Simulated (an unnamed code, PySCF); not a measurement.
Ga(H)(OH)(OMe) (CH5GaO2), SMILES [O]([GaH][OH])C. Atoms are numbered in the order given.

```xyz
9

Ga    -0.3705     0.5584     0.0000
H     -1.6139     1.4815     0.0000
O      1.3402     1.0655     0.0000
H      1.4809     2.0170     0.0000
O     -0.5607    -1.2034     0.0000
C      0.4984    -2.1189     0.0000
H      0.4392    -2.7712     0.8899
H      0.4392    -2.7712    -0.8899
H      1.4929    -1.6374     0.0000
```
Charge 0, spin multiplicity 1.

The structure is a stationary point at PBE0-D3(BJ)/def2-SVP. Other conformers were not sampled.

Two levels are set side by side: PBE-D3(BJ)/def2-SVP (unnamed code) and PBE0-D3(BJ)/def2-SVP (unnamed code). Each level has its own optimised geometry; the coordinates shown are those of the second. Frequencies come from the Hessian of PySCF at each geometry. Differences are taken from unrounded values.

| quantity | PBE0-D3(BJ) |
|---|---|
| mean bond length (Å) | 1.348 |
| bond Ga1–O3 (Å) | 1.784 |
| bond Ga1–O5 (Å) | 1.772 |
| bond O5–C6 (Å) | 1.400 |
| bond Ga1–H2 (Å) | 1.549 |
| bond O3–H4 (Å) | 0.962 |
| bond C6–H7 (Å) | 1.105 |
| bond C6–H8 (Å) | 1.105 |
| bond C6–H9 (Å) | 1.105 |
| highest harmonic wavenumber (cm⁻¹) | 3926 |
| mean harmonic wavenumber (cm⁻¹) | 1301 |
| zero-point energy (kcal/mol) | 39.07 |

What does PBE-D3(BJ) give, and how far is it from PBE0-D3(BJ)? (An estimate is asked for; the answer gives what the named calculation found.)


```
quantity                            PBE-D3(BJ)  PBE-D3(BJ) minus PBE0-D3(BJ)
----------------------------------  ----------  ----------------------------
mean bond length (Å)                     1.361                         0.013
bond Ga1–O3 (Å)                          1.806                         0.022
bond Ga1–O5 (Å)                          1.793                         0.021
bond O5–C6 (Å)                           1.415                         0.015
bond Ga1–H2 (Å)                          1.559                         0.010
bond O3–H4 (Å)                           0.974                         0.013
bond C6–H7 (Å)                           1.114                         0.009
bond C6–H8 (Å)                           1.114                         0.009
bond C6–H9 (Å)                           1.113                         0.008
highest harmonic wavenumber (cm⁻¹)        3743                          -183
mean harmonic wavenumber (cm⁻¹)           1252                           -49
zero-point energy (kcal/mol)             37.59                         -1.48
```

GGA bonds tend to be longer and softer than those of functionals with exact exchange. Differences between two approximate levels are no errors against the true value.
